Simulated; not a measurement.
Calculated with an electronic-structure code (gas phase, PBE0-D4/def2-TZVP geometries, no zero-point term in ΔE). CCSD(T)/CBS is the MP2 limit (def2-TZVPP, def2-QZVPP) plus CCSD(T) − MP2 in def2-TZVPP, frozen cores. Functionals use def2-TZVPP. One conformer a species, not always the lowest.

Consider the substitution at a C–C bond: `CC(C)(C)F` + `NB(N)O` → `COB(N)N` + `CC(C)F`.

```tsv
level	ΔE (kJ/mol)	difference from CCSD(T)/CBS
LDA (SPW92)	68.7	-3.8
r2SCAN-D4	68.1	-4.4
CAM-B3LYP-D4	62.6	-9.9
ωB97M-V	68.7	-3.8
r2SCAN	67.7	-4.8
BHLYP	60.4	-12.1
HF/def2-TZVPP	56.9	-15.6
SCS-MP2/def2-TZVPP	69.4	-3.1
MP2/def2-QZVPP	77.2	4.7
HF/CBS(def2)	56.6	-15.9
CCSD(T)/CBS	72.5	0
```

(1) What do rigid-rotor, harmonic-oscillator terms from PBE0-D4/def2-TZVP frequencies (298.15 K, 1 bar) make of the CCSD(T)/CBS value? (An estimate is asked.)

Largest T1 diagnostic among the species: 0.010.

Answers

(1) The calculation gave: ΔZPE = +2.7 kJ/mol, ΔH = +75.0 kJ/mol, ΔS = 12 J/(mol·K), ΔG = +71.6 kJ/mol.

Leaving LDA and LC-ωPBE aside and taking each functional with its dispersion term where it has one, the values, not all of them listed here, spread over 12.0 kJ/mol, from BLYP-D4 to PBE-QIDH. LDA lies +6.7 kJ/mol from PBE without D4. In def2-TZVPP, CCSD(T) changes the Hartree–Fock value by +13.1 kJ/mol (the triples alone add +1.2 kJ/mol) and MP2 changes it by +18.9 kJ/mol.

CCSD(T)/CBS has its own doubt, a few kJ/mol and more with outer-core shells, so smaller differences from it don't rank the levels.

Wall-clock times of runs on species here (9 to 14 atoms): BLYP-D4/def2-TZVPP single point (4 runs), 1.8 to 2 s each; B3LYP-D4/def2-TZVPP single point (4 runs), 3 to 4.2 s each; wB97M-V/def2-TZVPP single point (4 runs), 8.5 to 11 s each; PBE0-D4/def2-TZVP vibrational analysis (4 runs), 1.8 to 2.7 min each. They ran on 2 to 4 threads of AMD EPYC 7B13 or Arm Neoverse V2 (where recorded). Some hosts were shared, so the times are rough. The program was a development build.
